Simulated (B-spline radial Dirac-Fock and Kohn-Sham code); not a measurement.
Atomic SCF run for Bk³⁺

ΔSCF core binding energies without Breit or QED terms, calculated with a radial atomic solver. Keys: rel is the Hamiltonian (dirac, or spin-free x2c and nr, where L3 and M5 stand for the whole 2p and 3d shells), method is hf or an exchange,correlation pair (spin-unpolarised, also for the hole states), nuc the nuclear model, radius_factor scales its radius, rmax is the box in bohr, h the logarithmic mesh step, order the B-spline order, points the quadrature points per cell, c_factor scales the speed of light, and damp, ndamp, maxit and tol steer the iteration. The run stops when the commutator error falls below 10·tol·max(1, Z/10), or the numerical noise floor, and the energy has settled to about 1e-8 Ha; the virial ratio is −V/T.

Input (task.json):

```json
{"items": [{"Z": 97, "q": 3, "cfg": [[1, 0, 2], [2, 0, 2], [2, 1, 6], [3, 0, 2], [3, 1, 6], [3, 2, 10], [4, 0, 2], [4, 1, 6], [4, 2, 10], [4, 3, 14], [5, 0, 2], [5, 1, 6], [5, 2, 10], [5, 3, 8], [6, 0, 2], [6, 1, 6]], "A": 247, "rrms": 5.8153, "do": "settings", "holes": ["K", "L3", "M5"],
  "settings": [{"rel": "dirac", "method": "hf", "nuc": "fermi", "radius_factor": 1.0, "rmax": 45.0, "h": 0.3, "order": 8, "points": 10, "c_factor": 1.0, "maxit": 71, "damp": 0.5, "ndamp": 3, "tol": 1e-14}]}]}
```

Command: `python xray2_run.py task.json out`

Ground-state iterations:

```
iter   energy (Ha)        error
   1   -32157.91797258  4.54e+00
   2   -32173.76418784  7.48e-01
   3   -32181.44738482  2.23e-01
   4   -32182.08859765  8.58e-02
   5   -32182.15951623  2.40e-02
   6   -32182.16941478  8.79e-03
   7   -32182.17068455  2.06e-03
   8   -32182.17079489  7.07e-04
   9   -32182.17080281  4.33e-05
  10   -32182.17080285  7.00e-06
  11   -32182.17080285  1.95e-07
  12   -32182.17080285  1.68e-08
```

The ground state converged in 12 iterations, with total energy -32182.17080 Ha, virial ratio 1.79363 and highest orbital energy -38.15 eV. ΔSCF binding energies: K (1s) 132473.4 eV, L3 (2p3/2) 19540.1 eV, M5 (3d5/2) 4172.5 eV.

One setting is outside the advised range (tolerance below the noise), but here it does no visible harm: the result matches the run with default settings.
